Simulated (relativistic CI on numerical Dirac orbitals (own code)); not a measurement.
One change at a time: Rg¹⁰⁴⁺

Base calculation: Dirac-Coulomb-Breit CI, separate exchange-only KLI orbitals for each configuration, QED by a radiative potential, unscaled Slater integrals.

Configurations in the expansion (outside the closed core 1s2): 2s2 2p3, 2s 2p4, 2p5, 2s2 2p2 3s, 2s2 2p2 3p, 2s2 2p2 3d, 2p4 3s, 2s 2p3 3s, 2p4 3p, 2p4 3d, 2s2 2p2 4s, 2s 2p3 3p, 2s2 2p2 4p, 2s2 2p 3s2, 2s2 2p2 4d, 2s2 2p2 4f, 2s 2p3 3d, 2s2 2p 3s 3p, 2s2 2p 3s 3d, 2s2 2p2 5s, 2s2 2p 3p2, 2s2 2p2 5p, 2s2 2p2 5d, 2s2 2p2 5f, 2s2 2p2 5g, 2s2 2p 3p 3d, 2s2 2p 3d2, 2s 2p2 3s2, 2s 2p3 4s, 2s 2p3 4p, 2s 2p2 3s 3p, 2s 2p3 4d, 2s 2p3 4f, 2s 2p2 3s 3d, 2s 2p2 3p2, 2s 2p2 3p 3d. Levels of other configurations are missing.

The lowest level and the first level of each name with at least 55 % of one term (blank where a level has no safe partner in the second run):

| Level | Base (eV) | Shift (eV) |
| --- | --- | --- |
| 2s2 2p3 2P°_3/2 | 0.0 | 0.0 |
| 2s2 2p3 4S°_3/2 | 10586.8 | +9.8 |
| 2s2 2p3 2D°_5/2 | 10598.6 | +9.8 |
| 2s2 2p3 2P°_1/2 | 10712.2 | +9.9 |
| 2s 2p4 4P_5/2 | 11221.3 | +76.9 |
| 2s 2p4 2S_1/2 | 11422.2 | +77.0 |
| 2s 2p4 4P_3/2 | 21894.3 | +87.0 |
| 2s 2p4 2D_5/2 | 21929.7 | +87.0 |
| 2s 2p4 2D_3/2 | 22079.7 | +87.1 |
| 2s 2p4 2P_1/2 | 22083.1 | +87.1 |
| 2p5 2P°_3/2 | 22786.7 | +153.6 |
| 2s2 2p2 3s 4P_3/2 | 29359.0 | +5.0 |
| 2s2 2p2 3s 2D_5/2 | 29368.6 | +4.9 |
| 2s2 2p2 3s 2P_1/2 | 29376.9 | +4.9 |

At this charge energies of transitions that change n are usually good to better than 1 %, and those within a shell (Δn = 0) to a few per cent.

Question: One thing was changed in a second run, which moved the levels as shown. Which?
A. QED terms removed
B. Breit term removed
C. configuration mixing switched off
D. one mean potential for all configurations

Answer: A. QED terms removed. QED shifts follow the density of s (and p1/2) electrons at the nucleus, so configurations move by their count of such electrons; where none moves, the smaller shifts of p3/2 electrons and of j = l + 1/2 against j = l − 1/2 set the pattern.

LS names give the leading component of a level, which can be under half, so a name can repeat, a term be missing and a line seem to break the LS rules.

Timing: of two timed runs behind this, the shorter took 0.83 s of wall time and the longer 1.9 s, on one thread (processor not recorded).
